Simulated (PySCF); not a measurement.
# MdH₄⁻: from structure and modes to constants

Method: UPBE0 in PySCF with Md Stuttgart RSC 1997 with ECP60, H def2-SVP; scalar-relativistic core potentials, no spin–orbit coupling; density-fitted integrals.

The triplet minimum has D2d symmetry. Masses (u): Md 258.09843, H 1.00782.

```xyz
5
charge -1 multiplicity 3, angstrom
Md    0.0000    0.0000    0.0000
H     1.6160    0.0001    1.2645
H    -1.6166   -0.0001    1.2637
H     0.0002    1.6163   -1.2641
H     0.0004   -1.6163   -1.2641
```

Harmonic wavenumbers (cm⁻¹): 459.6 (b2, ×1), 482.4 (b1, ×1), 507.0 (e, ×2), 553.3 (a1, ×1), 1184.6 (e, ×2), 1228.8 (b2, ×1), 1319.8 (a1, ×1).

Problem. Find the vibrational entropy and heat capacity at 298.15 K.

Solution. With u = 1.43878 ω/T, each mode gives S = R[u/(eᵘ−1) − ln(1−e⁻ᵘ)] and C = R u² eᵘ/(eᵘ−1)².
| ω (cm⁻¹) | u | S (J/(mol K)) | C (J/(mol K)) |
| --- | --- | --- | --- |
| 459.6 | 2.218 | 3.21 | 5.61 |
| 482.4 | 2.328 | 2.94 | 5.39 |
| 507.0 (×2) | 2.447 | 2.68 | 5.16 |
| 553.3 | 2.670 | 2.25 | 4.74 |
| 1184.6 (×2) | 5.716 | 0.18 | 0.90 |
| 1228.8 | 5.930 | 0.15 | 0.78 |
| 1319.8 | 6.369 | 0.11 | 0.58 |
The sums over all modes are S = 14.4 and C = 29.2 J/(mol K); the softest mode gives 22 % of the entropy (each member, where degenerate).

Problem. Give the standard entropy (298.15 K, 1 bar) by its translational, rotational, vibrational and spin parts, and Cp.

Solution. Sackur–Tetrode with M = 262.13 u gives 178.3; rotation with symmetry number 4 gives 67.2; vibration 14.4; spin R ln 3 = 9.1. The total is 269.1 J/(mol K), and Cp = 4 R + 29.2 = 62.5 J/(mol K).

Other isomers or separated fragments may lie lower. Other spin states or occupations of the open shell can lie lower. The pruned grid is coarse for the open f shell: energies are uncertain by about 2 kJ/mol and soft modes are noisy. The lowest empty level of this anion is unbound, so it and the gap depend on the basis. The basis has no diffuse functions, which an anion would want. Spin–orbit coupling, left out here, can matter for elements this heavy.

Time and hardware: the PySCF run behind this (5 atoms in its input) took 75 s of wall time on 8 threads (processor not recorded).
